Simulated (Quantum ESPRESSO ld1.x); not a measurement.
Values are calculated unless marked as measured or tabulated.
All-electron atom: Np89+ in [He] 2s2 (the NIST ground configuration). Code: ld1.x of Quantum ESPRESSO 7.5. Model: Dirac Kohn-Sham, LDA (Slater exchange, Perdew-Zunger correlation), spin-unpolarised, spherical densities, point nucleus.

Radial electron density D(r) = 4 pi r^2 rho(r):

```
   r/bohr * D(r) (the largest magnitude, 128, reaches the edge; | marks zero)
 0.001721 |                  *
  0.00191 |                     *
 0.002119 |                       *
 0.002371 |                          *
  0.00263 |                             *
 0.002919 |                                 *
 0.003239 |                                    *
 0.003594 |                                       *
 0.004019 |                                          *
  0.00446 |                                             *
 0.004949 |                                                *
 0.005491 |                                                   *
 0.006093 |                                                    *
 0.006815 |                                                      *
 0.007562 |                                                      *
 0.008391 |                                                     *
 0.009311 |                                                    *
  0.01033 |                                                 *
  0.01156 |                                              *
  0.01282 |                                         *
  0.01423 |                                     *
  0.01579 |                                *
  0.01752 |                           *
  0.01944 |                      *
  0.02174 |                  *
  0.02412 |                *
  0.02677 |              *
   0.0297 |              *
  0.03296 |              *
  0.03686 |               *
   0.0409 |                *
  0.04538 |                *
  0.05036 |                *
  0.05588 |              *
   0.0625 |            *
  0.06935 |         *
  0.07695 |      *
  0.08538 |    *
  0.09474 |  *
    0.106 |*
   0.1176 |*
   0.1305 *
   0.1448 *
   0.1606 *
   0.1782 *
   0.1994 *
   0.2212 *
```

D(r) has 2 maxima, at r = 0.00750, 0.0443 bohr, and minima at 0.0295 bohr, inside which lie 2.15 electrons.

Run time: the run behind this took 0.78 s of wall time on one thread (processor not recorded).
